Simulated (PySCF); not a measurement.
C3H4F2Si, SMILES C#C[Si](C)(F)F. Atoms are numbered in the order given.

```xyz
10

C     -0.2113     2.7100     0.0000
C     -0.0766     1.5015     0.0000
Si     0.0541    -0.3143     0.0000
C     -1.5773    -1.1648     0.0000
F      0.9176    -0.7576     1.2902
F      0.9176    -0.7576    -1.2902
H     -0.3223     3.7805     0.0000
H     -2.1572    -0.8830    -0.8917
H     -1.4460    -2.2574     0.0000
H     -2.1572    -0.8830     0.8917
```
Charge 0, spin multiplicity 1.

Geometry: PBE0-D3(BJ)/def2-SVP.

All values below come from r2SCAN/def2-TZVP in PySCF.

ESP charges are fitted to the potential on shells at 1.4 to 2.0 van der Waals radii. Atomic charges (e):

```tsv
atom	ESP fit	meta-Löwdin	IAO	Löwdin	Mulliken
C1	-0.24	-0.12	-0.15	-0.06	-0.15
C2	-0.30	-0.34	-0.39	-0.18	-0.22
Si3	1.09	1.47	1.65	0.04	0.87
C4	-0.91	-0.65	-0.80	-0.41	-0.48
F5	-0.33	-0.49	-0.53	0.02	-0.32
F6	-0.33	-0.49	-0.53	0.02	-0.32
H7	0.29	0.18	0.21	0.13	0.20
H8	0.24	0.15	0.18	0.14	0.14
H9	0.24	0.15	0.18	0.14	0.14
H10	0.24	0.15	0.18	0.14	0.14
```

Computed Mayer and Wiberg (Löwdin basis) orders of the bonds:
| bond | Mayer | Wiberg |
|---|---|---|
| C1–C2 | 2.76 | 2.99 |
| C2–Si3 | 1.01 | 1.10 |
| Si3–C4 | 1.04 | 1.20 |
| Si3–F5 | 1.10 | 1.68 |
| Si3–F6 | 1.10 | 1.68 |
| C1–H7 | 0.94 | 0.92 |
| C4–H8 | 0.94 | 0.89 |
| C4–H9 | 0.94 | 0.89 |
| C4–H10 | 0.94 | 0.89 |
